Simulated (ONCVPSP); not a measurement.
# cadmium (Cd): ONCV pseudisation with PW91, scalar-relativistic reference atom.

ONCVPSP 4.0.1 input, shortened (lines: element, Z, core and valence counts, functional; n l f; lmax; l rc ep ncon nbas qcut; lloc lpopt rc5 dvloc0; l nproj debl; icmod fcfact rcfact), PW91, scalar-relativistic:

```
  Cd 48.00    6    4  -109134      upf
    1    0    2.00
    2    0    2.00
    2    1    6.00
    3    0    2.00
    3    1    6.00
    3    2   10.00
    4    0    2.00
    4    1    6.00
    4    2   10.00
    5    0    1.75
    2
    0    1.15    0.00    4    8   13.70
    1    1.10    0.00    4    8    7.10
    2    1.25    0.00    3    6    6.90
    4    5    0.70   -1.00
    0    2    3.40
    1    2    2.10
    2    2    1.50
    3    1.75    1.05
```

(1) Is a potential produced?

## Answers

(1) No. ONCVPSP 4.0.1 stopped with "ERROR pspot: first pseudo wave function has node, program will stop": the optimised pseudo-wave of the first projector has a node, so the radial equation cannot be inverted for a potential. It happened in the s channel.

Time and hardware: the ONCVPSP run behind this lasted 0.25 s of wall time on one thread (processor not recorded).
